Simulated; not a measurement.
The numbers below are computed, except where a source is named.
Task: The mean radii <r> (bohr) of the occupied orbitals of an atom or ion are listed with their occupations. Code: a radial shooting solver on a logarithmic mesh with Libxc functionals. Model: Dirac Kohn-Sham, relativistic LDA (MacDonald-Vosko exchange, VWN5 correlation), spin-unpolarised, spherical densities, finite nucleus; Fermi nuclear charge, rms radius of each element as measured or else 0.836 A^(1/3) + 0.57 fm.

| orbital | occ. | <r> |
|---|---|---|
| 1s1/2 | 2 | 0.01288 |
| 2s1/2 | 2 | 0.05317 |
| 2p1/2 | 2 | 0.04278 |
| 2p3/2 | 4 | 0.05350 |
| 3s1/2 | 2 | 0.1386 |
| 3p1/2 | 2 | 0.1297 |
| 3p3/2 | 4 | 0.1490 |
| 3d3/2 | 4 | 0.1280 |
| 3d5/2 | 6 | 0.1336 |
| 4s1/2 | 2 | 0.2998 |
| 4p1/2 | 2 | 0.2971 |
| 4p3/2 | 4 | 0.3345 |
| 4d3/2 | 4 | 0.3291 |
| 4d5/2 | 6 | 0.3400 |
| 4f5/2 | 6 | 0.3248 |
| 4f7/2 | 8 | 0.3301 |
| 5s1/2 | 2 | 0.6134 |
| 5p1/2 | 2 | 0.6334 |
| 5p3/2 | 4 | 0.7103 |
| 5d3/2 | 4 | 0.7761 |
| 5d5/2 | 6 | 0.8010 |
| 6s1/2 | 2 | 1.242 |
| 6p1/2 | 2 | 1.325 |
| 5f5/2 | 4 | 1.005 |

Name the element and its charge. Open shells, if any, fill j = l - 1/2 first.

Result: Z = 96, curium, charge +10: Cm10+ in [Hg] 5f4 6p2. The 1s radius gives Z: for a bare nucleus <r> = (2 gamma + 1)/(2Z) with gamma = sqrt(1 - (Z/c)^2), 0.01264 bohr for Z = 96, and screening makes it slightly larger (0.01288 here). The occupations add up to 86, and the charge is Z minus that.

Time and hardware: the run behind this took 0.19 s (wall time) on one thread (processor not recorded).
